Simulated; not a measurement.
One reagent, a row of partners

Four-centre ligand exchange: C₂H₇AlO ([CH3][Al]([CH3])[OH]) meets different reagents, and the same bond of it breaks. Each row is one chosen step, not always the lowest open to these reactants.

Gas-phase electronic energies, without zero-point energy, by CCSD(T) at an estimated basis limit (MP2 extrapolated from triple and quadruple zeta, plus CCSD(T) − MP2 in triple zeta); the program, def2-TZVPP and QZVPP, frozen cores, on PBE0-D4/def2-TZVP structures. Extrapolation: Hartree–Fock as exp(−7.88 √X), correlation as X^−2.97. All energies, in kcal/mol, count from the separated reactants, without counterpoise correction; the start and end structures are the complexes reached by relaxing down from the saddle, and deeper ones may exist. Brackets give SMILES, or, where every atom is bracketed, only which atoms are joined. Steps whose reference was doubtful or whose search ended elsewhere are left out.

| reactants | products | broken | formed | start structure | saddle | end structure | saddle by PBE0-D4/TZ |
| --- | --- | --- | --- | --- | --- | --- | --- |
| C₂H₇AlO ([CH3][Al]([CH3])[OH]) + HF | CH₄AlFO ([CH3][Al]([OH])[F]) + CH₄ | Al–C, F–H | Al–F, C–H | -6.60 | ? | -50.04 | -5.88 |
| C₂H₇AlO ([CH3][Al]([CH3])[OH]) + H₂O | CH₅AlO₂ ([CH3][Al]([OH])[OH]) + CH₄ | Al–C, H–O | Al–O, C–H | -18.88 | 0.17 | -36.70 | -3.58 |
| C₂H₇AlO ([CH3][Al]([CH3])[OH]) + H₂S | CH₅AlOS ([CH3][Al]([OH])[SH]) + CH₄ | Al–C, H–S | Al–S, C–H | -9.46 | 8.87 | -31.49 | 3.26 |
| C₂H₇AlO ([CH3][Al]([CH3])[OH]) + NH₃ | CH₆AlNO ([CH3][Al]([NH2])[OH]) + CH₄ | Al–C, H–N | Al–N, C–H | -25.45 | 8.25 | -24.81 | 4.26 |
| C₂H₇AlO ([CH3][Al]([CH3])[OH]) + SiH₄ | CH₇AlOSi ([CH3][Al]([OH])[SiH3]) + CH₄ | Al–C, H–Si | Al–Si, C–H | -3.89 | 37.56 | -4.82 | 29.96 |

(1) Fit a straight line of the saddle against the PBE0-D4 saddle to the 4 complete rows, and use it to predict the missing value.

(2) How do the PBE0-D4 saddles lie against the coupled-cluster estimate?

No T1 diagnostic of these runs exceeds 0.012.

For scale, one of the runs: CCSD(T)/def2-TZVPP, 331 basis functions, launched by `dft run in.yaml --threads 8 --pin off --events-out ev --progress --plain --max-ram 19148MiB`. Hardware: 8 CPU threads of an Arm Neoverse V2, shared host. Wall time 3.7 min; peak host memory 14 GiB.

Results:

(1) Means: x̄ = 8.47, ȳ = 13.71. Σ(x − x̄)(y − ȳ) = 723.9 and Σ(x − x̄)² = 651.9, so the slope is 1.110 (correlation 1.00). For x = -5.88: y = 13.71 + 1.110 × (-5.88 − (8.47)) = -2.22 kcal/mol. The calculation gives -2.81 kcal/mol, so the line misses by 0.59 kcal/mol (this x lies outside the fitted range).

Above its own start structure that saddle lies 3.79 kcal/mol.

So low a barrier for a moving hydrogen may vanish once zero-point energy is counted.

(2) All lower, by 3.07 to 7.61 kcal/mol.
